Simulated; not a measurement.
A structure relaxed at PBE0-D4/def2-TZVP, charge 0, multiplicity 1:

Cartesian coordinates in Å:
```
C 1.151 -0.762 0.359
Se -0.324 -0.033 1.434
Ga -1.504 0.962 -0.264
F -0.737 0.747 -1.838
H 2.078 -0.334 0.733
H 1.010 -0.505 -0.687
H 1.155 -1.842 0.487
H -2.829 1.767 -0.224
```

Question: Give its formula and SMILES.

Answer: CH4FGaSe, `C[Se][GaH][F]`.

Question: Point group (tolerance 0.08 Å, 0.16 Å for H)?

Answer: Cs.

Question: Summarise the bond lengths by kind.

Answer: 1 × C–Se 1.965 Å; 3 × C–H 1.087 Å; 1 × Ga–Se 2.294 Å; 1 × F–Ga 1.764 Å; 1 × Ga–H 1.550 Å.

Results of the Gaussian-basis code of the program.

Wall times of runs on this molecule (8 atoms): PBE0-D4/def2-TZVP relaxation, 2 min; PBE0-D4/def2-TZVP vibrational analysis, 2.2 min. They ran on 4 threads (processor not recorded). The program was a development build.
